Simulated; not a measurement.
System: LiOH (charge 0, triplet). SMILES of the parent species: [Li][OH]
Coordinates optimised at B3LYP-D3(BJ)/def2-TZVP:
```
O
H 1 0.9899
Li 1 2.0001 2 111.23
```
Charge 0, spin multiplicity 3.

### Question
Give the harmonic wavenumbers at B3LYP-D3(BJ)/def2-TZVP (finite differences of forces, unscaled).

### Answer
353, 364, 3407 cm⁻¹. Zero-point energy 5.9 kcal/mol.

### Question
From these and the geometry, give the ideal-gas thermochemistry at 298.15 K and 1 atm (rigid rotor, harmonic oscillator).

### Answer
Point group Cs, rotational symmetry number 1. Rotational constants 644.4, 24.9, 23.97 GHz. S(trans) 35.46, S(rot) 17.38, S(vib) 2.26, S(elec, spin only) 2.18, S 57.3 cal/(mol K). H(298) - H(0) 2.81 kcal/mol; G - E(el) -8.4 kcal/mol.
